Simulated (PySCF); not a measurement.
C3H8BCl, SMILES CC(C)BCl.

Geometry: ωB97X-D3(BJ)/def2-SVP. Other conformers were not sampled.

Two levels are set side by side: PBE/def2-TZVP (PySCF) and M06-2X/def2-TZVP (PySCF). Same geometry, gas phase. Differences are taken from unrounded values.

```tsv
quantity	M06-2X
orbital gap (eV)	9.10
highest occupied level (eV)	-9.45
lowest empty level (eV)	-0.34
dipole moment (D)	1.36
mean polarisability (bohr³)	62.4
```

Task: What does PBE give, and how far is it from M06-2X? (The exact figures need the calculation; the answer reports its results.)

Result: 
| quantity | PBE | PBE minus M06-2X |
|---|---|---|
| orbital gap (eV) | 4.59 | -4.52 |
| highest occupied level (eV) | -6.81 | 2.63 |
| lowest empty level (eV) | -2.23 | -1.89 |
| dipole moment (D) | 1.22 | -0.14 |
| mean polarisability (bohr³) | 65.6 | 3.2 |

Without exact exchange PBE keeps part of each electron's self-repulsion, which lifts occupied levels and narrows the gap. Loosely held outer electrons make PBE densities more polarisable. Differences between two approximate levels are no errors against the true value.

Rough cost on one machine, each run with all the roots and properties that it gave: M06-2X against PBE about 4 times.
